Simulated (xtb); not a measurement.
CH3AlF2 (SMILES [CH3][Al]([F])[F]), singlet, geometry from GFN2-xTB (such geometries of metal compounds can be far from the true shape); GFN2-xTB in xtb.

Starting point, a job that works:

The xtb input:
```
$ xtb mol.xyz --gfn 2 --chrg 0 --uhf 0 --json

# file mol.xyz
7

Al     0.05180306     0.04011766     0.00222470
C     -1.50805595    -1.16573156    -0.06233932
H     -1.30669362    -2.03874718    -0.68318980
H     -2.37664668    -0.64890162    -0.46820696
H     -1.76055472    -1.53755322     0.93063349
F      0.01100760     1.60162551    -0.52911869
F      1.52441362    -0.41295198     0.59199405
```

It converges to -14.36461 Eh.

Edit:
```diff
 # file mol.xyz
-7
+8
```

Task: Predict the outcome of the edited job.

Result: The first line of the XYZ file counts one atom too many. The program stops before any SCF cycle: `-1- Error: Atom number missmatch in xyz file`.

Edit:
```diff
-H     -1.76055472    -1.53755322     0.93063349
+H    -1.76055472   -1.53755322
```

Task: What does the program do after this edit?

Result: The z coordinate of atom 5 was lost. The program stops before any SCF cycle: `-1- Error: Could not parse coordinates from xyz file`.

Edit:
```diff
 7
-
```

Task: What happens when this is run?

Result: The XYZ file lacks its comment line. The program stops before any SCF cycle: `-1- Error: Atom number missmatch in xyz file`.

Edit:
```diff
 # file mol.xyz
-7
+6
```

Task: Predict the outcome of the edited job.

Result: The first line of the XYZ file counts one atom too few. xtb reads only the first six atoms and drops the last F, so it computes the radical CH3AlF, with one unpaired electron despite `--uhf 0`. The run ends without an error, but with the wrong result: -9.48553 Eh against -14.36461 Eh for the correct input (4.88 Eh). Signs: gap 2.97 eV in place of 4.76 eV; gradient norm 0.017 Eh/bohr in place of 0.000 Eh/bohr.
